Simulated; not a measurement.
Mulliken charges of CH$_{4}$B$_{2}$O, SMILES `B1CBO1` from ωB97M-V/def2-TZVPP (PBE0-D4/def2-TZVP geometry).

```tsv
atom	x (Å)	y (Å)	z (Å)	charge (e)
B1	-0.541	0.625	-0.610	0.119
C2	0.678	0.339	0.341	-0.347
B3	-0.122	-1.008	0.213	0.119
O4	-0.853	-0.695	-0.932	-0.307
H5	-1.227	1.551	-0.919	0.087
H6	0.898	0.862	1.266	0.112
H7	1.578	0.259	-0.278	0.130
H8	-0.319	-1.989	0.864	0.087
```

By hand: the dipole of these point charges (1 e Å = 4.8032 D).

Σ q r = (0.119, 0.142, 0.221) e Å, of length 0.288 e Å = 1.38 D.

How does the dipole of the full density compare? (Estimate.)

The program gave: (0.185, 0.109, 0.122) e Å, 1.19 D; the point charges give 1.16 times that, at 25° from its direction.

Point charges leave out the atoms' own dipoles, such as those of lone pairs, and Mulliken's split depends on the basis, so the two needn't agree.

Wall times of runs on this molecule (8 atoms): PBE0-D4/def2-TZVPP single point, 2.2 s; PBE0-D4/def2-TZVP vibrational analysis, 45 s. They ran on 2 threads of Arm Neoverse V1. The hosts were shared, and the program was a development build.
